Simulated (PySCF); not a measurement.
Two species compared at the same levels of theory.

First species: C4H7NS2Si.
Numbering: `[CH2:1]=[N:2][Si@H:3]1[S:4][CH:5]=[C:6]([CH3:7])[S:8]1` (hydrogens: H9, H10 on C1; H11 on Si3; H12 on C5; H13, H14, H15 on C7)

Cartesian coordinates in Å at the GFN2-xTB level; atoms count from 1:
```xyz
15
C4H7NS2Si angstrom
C      3.6952   -0.6791   -0.3546
N      2.4461   -0.6902   -0.3653
Si     1.2399    0.5215   -0.2777
S     -0.0645    0.2723   -1.9562
C     -1.4898   -0.1320   -1.0240
C     -1.5304   -0.2613    0.2983
C     -2.7643   -0.6210    1.0594
S     -0.0939   -0.0236    1.3029
H      4.3052    0.2232   -0.2812
H      4.2292   -1.6220   -0.4219
H      1.5948    1.9304   -0.1453
H     -2.3643   -0.2813   -1.6349
H     -3.6072   -0.7475    0.3848
H     -2.6033   -1.5464    1.6111
H     -2.9970    0.1594    1.7827
```

Second species: C₄H₇NS₂Si.
SMILES: `C1S[Si@@H](C)S[C@@H]1C#N`

Levels: wB97X-D/def2-SVPD for HOMO energy, LUMO energy, HOMO–LUMO gap and static isotropic polarisability; TDDFT wB97X-D/def2-SVPD for lowest singlet excitation; TDA wB97X-D/def2-SVPD for lowest triplet excitation (Tamm–Dancoff). Geometries: GFN2-xTB. Each structure is a single optimised conformer of the isolated species, non-relativistic unless stated; the electronic structure was computed with PySCF and density fitting.

The conformers computed, where there is a choice (atom-mapped SMILES and torsion angles):
- `[CH2:1]=[N:2][Si@H:3]1[S:4][CH:5]=[C:6]([CH3:7])[S:8]1`: C1–N2–Si3–S4 126°

The conformers of `C[Si@@H]1SC[C@@H](C#N)S1` aren't listed.

Values for the first species:

- HOMO energy: -7.64 eV
- LUMO energy: 0.31 eV
- HOMO–LUMO gap: 7.95 eV
- Lowest singlet excitation: 3.91 eV
- Lowest triplet excitation (Tamm–Dancoff): 3.40 eV
- Static isotropic polarisability: 118.1 au

(1) Estimate the same properties for the second species, and the change in each.

Answers

(1) 
```tsv
property	first	second	second less first
HOMO energy	-7.64 eV	-9.11 eV	-1.47 eV
LUMO energy	0.31 eV	0.72 eV	+0.41 eV
HOMO–LUMO gap	7.95 eV	9.83 eV	+1.88 eV
lowest singlet excitation	3.91 eV	5.20 eV	+1.29 eV
lowest triplet excitation (Tamm–Dancoff)	3.40 eV	4.78 eV	+1.38 eV
static isotropic polarisability	118.1 au	110.2 au	-7.9 au
```

On the first: No computed singlet falls in the visible range (750 to 380 nm, 1.65 to 3.26 eV); S1 lies 0.65 eV above its blue end. The polarisability is 17.50 Å³ as a volume (1 au = 0.148185 Å³), or 1.41 au for each of the 84 electrons.

On the second: The 8 singlets span 5.20 to 7.04 eV, and their oscillator strengths add up to 0.08. S1 lies 4.63 eV below the HOMO–LUMO gap; its leading configuration is HOMO→LUMO, weight 0.72.

Time and hardware: of two timed runs behind this (TDDFT wB97X-D/def2-SVPD; inputs of 15 atoms), the shorter took 89 s of wall time and the longer 2.5 min, on one thread of Arm Neoverse V2 or Intel Xeon at 2.5 GHz. The hosts were shared, so the times are rough.
